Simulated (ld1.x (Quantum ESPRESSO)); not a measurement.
Which setting gave this result? (Fr (Z = 87), TM)

Base potential:

Fr (Z = 87), norm-conserving Troullier–Martins (Kleinman–Bylander form), made with ld1.x (Quantum ESPRESSO) 7.5 (PBE, fully relativistic). Core [Xe] 4f14 5d10, reference 6s2 6p6 6d1 7s0 7p0. Waves: 6s (bound): rc 1.70 bohr; 6p (bound): rc 3.60 bohr; 6d (bound): rc 4.15 bohr. Local part: all-electron potential smoothed inside 4.00 bohr (lloc = -1). Core correction: Bessel-smoothed model core, default radius (core density twice the valence density).

Open shells are filled in proportion to 2j + 1 (rel_dist='average').

Cutoffs, loose and tight: the cutoffs (Ry, on a coarse ladder) from which the occupation-weighted sum of valence levels, in a spherical-Bessel basis at the reference potential, stays within 10 and 1 mRy of its value at 400 Ry. They do not see the model core or the augmentation charge, which bear on the density cutoff. Test errors are all-electron minus pseudo excitation energies from the reference, over the configurations 6s2 6p6 6d0 7s1 7p0; 6s2 6p6 6d0 7s0 7p0; 6s2 6p6 6d0 7s0.5 7p0; 6s1 6p6 6d0 7s1 7p0; 6s2 6p5 6d0 7s1 7p0; 6s2 6p6 6d0.5 7s0.5 7p0; 6s2 6p6 6d0 7s0 7p1; variants that change the core or the reference have their own tests.

Only the scale of all radii but the core radius (base = 1) is moved:

| scale of all radii but the core radius (base = 1) | cutoff, loose | cutoff, tight | bound ghosts | largest test error (meV) |
| --- | --- | --- | --- | --- |
| 0.8 | 80 Ry | 180 Ry | s | -600 |
| 0.88 | 60 Ry | 120 Ry | s | +33 over the solved tests; 5 of 7 tests not solved or not reliable |
| 0.99 | 35 Ry | 70 Ry | none | +255 |
| 1.14 | 35 Ry | 60 Ry | none | -1793 |
| 1.33 | 30 Ry | 45 Ry | none | -2383 |

Question: One more run gave cutoff, loose: 30 Ry; cutoff, tight: 55 Ry; bound ghosts: none; largest test error (meV): -2119. Which value of the scale of all radii but the core radius (base = 1) was used?

Answer: 1.23. The tight cutoff moves one way along this sweep, from 180 Ry at 0.8 to 45 Ry at 1.33, which places the run between 1.14 and 1.33.

Timing: 7 timed runs behind this took 2.1 to 3.1 s of wall time each (median 2.3 s), on one thread (processor not recorded).
